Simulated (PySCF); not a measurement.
Al(Me)2(vinyl) (C4H9Al), SMILES C=[CH][Al]([CH3])[CH3]. Atoms are numbered in the order given.

```xyz
14

Al    -0.0270    -0.0311     0.4397
C     -0.4101    -1.0770     2.0561
H     -0.7020    -2.1193     1.8477
H     -1.2244    -0.6137     2.6426
H      0.4677    -1.1040     2.7273
C      0.5221     1.8536     0.5429
H      1.4845     2.0221     0.0273
H      0.6331     2.2146     1.5785
H     -0.2127     2.5097     0.0423
C     -0.1840    -0.8252    -1.3407
C      0.0744    -0.1210    -2.4585
H     -0.4889    -1.8722    -1.4913
H     -0.0076    -0.5456    -3.4685
H      0.3859     0.9312    -2.4218
```
Charge 0, spin multiplicity 1.

The structure is a stationary point at B3LYP-D3(BJ)/def2-SVP. The structure was generated by enumeration; whether it is a known compound was not checked. One conformer was computed; it need not be the lowest.

Level of theory: HF/def2-TZVP (PySCF).

ESP charges are fitted to the potential on shells at 1.4 to 2.0 van der Waals radii. Atomic charges (e):

| atom | IAO | ESP fit | Mulliken | Löwdin | meta-Löwdin |
|---|---|---|---|---|---|
| Al1 | 1.17 | … | 0.82 | 0.34 | 0.95 |
| C2 | -0.78 | -0.90 | -0.63 | -0.48 | -0.63 |
| H3 | 0.13 | … | 0.12 | 0.12 | 0.10 |
| H4 | 0.13 | … | 0.12 | 0.13 | 0.10 |
| H5 | 0.13 | … | 0.12 | 0.13 | 0.10 |
| C6 | -0.79 | -0.85 | -0.64 | -0.48 | -0.63 |
| H7 | 0.13 | … | 0.12 | 0.13 | 0.10 |
| H8 | 0.13 | … | 0.12 | 0.12 | 0.10 |
| H9 | 0.13 | … | 0.12 | 0.13 | 0.10 |
| C10 | -0.52 | … | -0.41 | -0.31 | -0.42 |
| C11 | -0.23 | -0.33 | -0.23 | -0.19 | -0.17 |
| H12 | 0.12 | 0.20 | 0.12 | 0.13 | 0.10 |
| H13 | 0.13 | 0.19 | 0.12 | 0.11 | 0.10 |
| H14 | 0.12 | 0.16 | 0.13 | 0.12 | 0.10 |

### Question
Some entries are withheld; supply them. (The exact figures need the calculation; the answer reports its results.)

### Answer

- Al1, ESP fit: 1.18
- H3, ESP fit: 0.16
- H4, ESP fit: 0.17
- H5, ESP fit: 0.17
- H7, ESP fit: 0.16
- H8, ESP fit: 0.15
- H9, ESP fit: 0.16
- C10, ESP fit: -0.62
